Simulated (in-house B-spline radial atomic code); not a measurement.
## Hs³⁺: [Xe] (4f5/2)5 (4f7/2)7 5d10 5f14 6s2 6p6 6d5 7s2 (with a hole in an inner shell)

Method: Dirac-Hartree-Fock, average of the jj configuration, Fermi nucleus of rms radius 5.96664 fm. Calculated with a radial B-spline atomic code at the basis-set limit.

Effective charges: Z_r = [3n² - l(l+1)]/(2<r>) from the radius, Z_e = n√(-2ε) from the energy, and Slater's rules. Values are occupation-weighted means over j. An effective charge above Z reflects the relativistic contraction of the inner shells.

| shell | electrons | ε (eV) | <r> (bohr) | Z_r | Z_e | Slater |
| --- | --- | --- | --- | --- | --- | --- |
| 1s | 2 | -174600 | 0.01052 | 142.61 | 113.28 | 107.70 |
| 2s | 2 | -35171 | 0.04318 | 138.95 | 101.69 | 103.85 |
| 2p | 6 | -28237 | 0.04236 | 118.04 | 91.11 | 103.85 |
| 3s | 2 | -9517.9 | 0.1138 | 118.64 | 79.35 | 96.75 |
| 3p | 6 | -7605.5 | 0.1206 | 103.61 | 70.93 | 96.75 |
| 3d | 10 | -5919.1 | 0.1133 | 92.68 | 62.57 | 86.85 |
| 4s | 2 | -2782.5 | 0.2436 | 98.53 | 57.20 | 80.25 |
| 4p | 6 | -2139.8 | 0.2662 | 86.40 | 50.16 | 80.25 |
| 4d | 10 | -1510 | 0.2779 | 75.57 | 42.14 | 68.85 |
| 4f | 12 | -982.2 | 0.2659 | 67.69 | 33.99 | 58.15 |
| 5s | 2 | -755.62 | 0.485 | 77.32 | 37.26 | 52.05 |
| 5p | 6 | -536.02 | 0.5469 | 66.73 | 31.38 | 52.05 |
| 5d | 10 | -308.07 | 0.6241 | 55.28 | 23.79 | 38.85 |
| 6s | 2 | -167.6 | 1.005 | 53.74 | 21.06 | 20.35 |
| 5f | 14 | -109.96 | 0.7488 | 42.07 | 14.21 | 27.45 |
| 6p | 6 | -104 | 1.219 | 43.49 | 16.59 | 20.35 |
| 6d | 5 | -44.979 | 1.668 | 30.58 | 10.91 | 8.60 |
| 7s | 2 | -38.81 | 2.31 | 31.81 | 11.82 | 6.60 |

The least bound orbital is 7s1/2 at -38.81 eV, and it is also the most diffuse (<r> = 2.31 bohr). The part-filled 4f shell lies below the filled 7s shell in orbital energy.

For the 1s electron the small component carries 18.8 % of the norm, the zero-frequency Breit interaction raises the level by 915.3 eV, self-energy by 702.7 eV, and vacuum polarisation lowers it by 229.6 eV.

Time and hardware: the calculation behind this took 1.4 s (wall time) on one thread (processor not recorded).
